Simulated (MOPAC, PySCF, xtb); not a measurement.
Torsional profile of SMILES c1c(cc(cc1)C(C)C)OC (C₁₀H₁₄O). Scanned: dihedral C6–C7–C8–C9; all other coordinates were relaxed at GFN2-xTB. Heavy atoms are numbered in the order of the SMILES COc1cccc(C(C)C)c1, hydrogens after them in the order of the atoms that carry them; the mirror image has the same energies with the sign of each dihedral reversed.

GFN1-xTB // GFN2-xTB (xtb); PM7, restricted, heats of formation // GFN2-xTB (MOPAC); PM6, restricted, heats of formation // GFN2-xTB (MOPAC); RMP2/3-21G = PySCF with restricted MP2 (frozen core)/3-21G // GFN2-xTB.

Energies relative to the lowest point of each profile, in kJ/mol:

```
φ / °  GFN1-xTB  PM7  PM6
-----  --------  ---  ---
-135        8.8  7.5  6.4
-90         2.0  2.0  1.4
-75         0.6  0.8  0.4
-60         0.0  0.3  0.0
-45         0.9  1.0  0.6
30         10.4  8.5  7.2
45          8.8  7.5  6.4
60          5.6  4.9  4.4
75          3.1  2.6  2.4
105         0.5  0.4  0.3
120         0.0  0.0  0.0
165         3.6  2.9  2.8
```

Task: What does RMP2/3-21G give at the same points?

Result: -135: 10.2; -90: 2.5; -75: 0.8; -60: 0.0; -45: 1.2; 30: 12.7; 45: 10.0; 60: 5.7; 75: 3.0; 105: 0.5; 120: 0.1; 165: 3.5 (kJ/mol).
